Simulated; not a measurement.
Values are calculated unless marked as measured or tabulated.
Mean orbital radii <r> (bohr) of neutral uranium, [Rn] 5f3 6d1 7s2, at several levels of relativity; Dirac values are averaged over j with weights 2j + 1. Spin-unpolarised spherical Kohn-Sham, PBEsol, point nucleus unless stated (finite: rms radius 5.8571 fm), a radial shooting solver on a logarithmic mesh with Libxc functionals. A level marked "c x" has the speed of light scaled by that factor and shares open shells by 2j + 1; other Dirac levels either fill j = l - 1/2 first or share by 2j + 1.

shell  non-rel.  scalar-rel., finite nucleus  Dirac, 2j+1 shares  Dirac, 2j+1 shares, finite nucleus  change of magnitude, last against first (%)
4s       0.3659                       0.3204              0.3200                              0.3202                                       -12.47
4p       0.3653                       0.3450              0.3428                              0.3428                                        -6.16
4d       0.3616                       0.3581              0.3583                              0.3583                                        -0.91
4f       0.3487                       0.3546              0.3552                              0.3552                                        +1.85
5s       0.7565                       0.6673              0.6675                              0.6680                                       -11.69
5p       0.7892                       0.7512              0.7477                              0.7477                                        -5.26
5d       0.8795                       0.8833              0.8852                              0.8851                                        +0.63
6s        1.688                        1.472               1.474                               1.475                                       -12.61
6p        1.900                        1.820               1.813                               1.812                                        -4.63
5f        1.306                        1.498               1.511                               1.510                                       +15.59
6d        2.968                        3.273               3.284                               3.283                                       +10.60
7s        4.665                        4.047               4.046                               4.051                                       -13.17

Cost: 4 timed runs behind this needed 0.19 to 0.31 s of wall time each, on one thread (processor not recorded).
